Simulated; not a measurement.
Ideal-gas functions of BClF2H2OSi (`OB[Si](F)(F)Cl`) at 298.15 K and 1 bar, from a frequency run at PBE0-D4/def2-TZVP.

Molar mass 130.36 g/mol, point group C1 (symmetry number 1), electronic degeneracy 1, moments of inertia 182.726, 312.349, 362.839 u Å². Harmonic wavenumbers (cm⁻¹, unscaled): 40, 117, 145, 214, 271, 299, 377, 525, 605, 660, 888, 896, 948, 986, 1181, 1395, 2581, 3847.

Use S(trans) = R[1.5 ln M + 2.5 ln T − 1.1517]; rotational temperatures θ = 24.2544 K / I; S(rot) = R[ln(√π/σ · √(T³/θAθBθC)) + 1.5]; for each mode x = 1.438777 ν̃/T, S = R[x/(eˣ − 1) − ln(1 − e⁻ˣ)] and H = RT x/(eˣ − 1); 1 cm⁻¹ = 0.0119627 kJ/mol; R = 8.31446 J/(mol·K).

Question: By hand: the entropy, in J/(mol·K).

Answer: Translation 169.6. Rotation: θ = 0.1327, 0.0777, 0.0668 K, giving 118.6. Vibration, mode by mode: 22.00, 13.18, 11.45, 8.41, 6.65, 5.95, 4.40, 2.50, 1.85, 1.49, 0.61, 0.59, 0.48, 0.41, 0.19, 0.08, 0.00, 0.00, in all 80.3. Electronic 0.0. Sum 368.5 J/(mol·K).

Question: By hand: H − E and G − E in kJ/mol, counted from the electronic energy.

Answer: Zero-point energy ½ × 15975 × 0.0119627 = 95.6; thermal vibration 12.3; translation, rotation and pV give 4 RT = 9.9. H − E = 117.8 kJ/mol, and G − E = 117.8 − 298.15 × 368.5/1000 = 7.9 kJ/mol.

Vibration gives 22 % of the entropy, 46.6 J/(mol·K) of it from the modes under 150 cm⁻¹: soft modes count most, and the harmonic formula is weakest for them. The sum counts one conformer and one mirror image; others add a mixing term.

Wall-clock times of runs on this molecule (8 atoms): PBE0-D4/def2-TZVP relaxation, 45 s; PBE0-D4/def2-TZVP vibrational analysis, 1.9 min. They ran on 4 threads (processor not recorded). The program was a development build.
